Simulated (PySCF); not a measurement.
Molecule: SMILES [GeH3][GeH3], Ge₂H₆.

Geometry (Å), atoms numbered from 1 in this order:
```xyz
8

Ge   -1.203    0.119   -0.024
Ge    1.208   -0.112    0.012
H    -1.806   -0.761   -1.135
H    -1.599    1.583   -0.287
H    -1.800   -0.317    1.326
H     1.600   -1.510    0.524
H     1.834    0.946    0.939
H     1.784    0.071   -1.404
```

Geometry PBE0-D3(BJ)/def2-SVP throughout; GIAO in PySCF 2.14, gas phase, one conformer, non-relativistic; equivalent atoms averaged; basis pcSseg-2.

For orientation, BP86 gives these absolute shieldings σ: Ge1/Ge2 1599.2, H3/H4/H5/H6/H7/H8 27.45 ppm.

A run gave: Ge1/Ge2 1641.4, H3/H4/H5/H6/H7/H8 27.51 ppm (absolute shieldings σ).

Q: Which functional was used in that run?
A. KT2
B. BLYP
C. HF
D. OPBE
E. LDA

A: D. Ge1/Ge2 tells them apart best: OPBE gives 1641.4, HF gives 1774.8, BLYP gives 1577.2, LDA gives 1595.7, KT2 gives 1669.0 ppm.

Time and hardware: 6 timed runs behind this (inputs of 8 atoms) needed 16 to 42 s of wall time each (median 36 s), on one thread (processor not recorded).
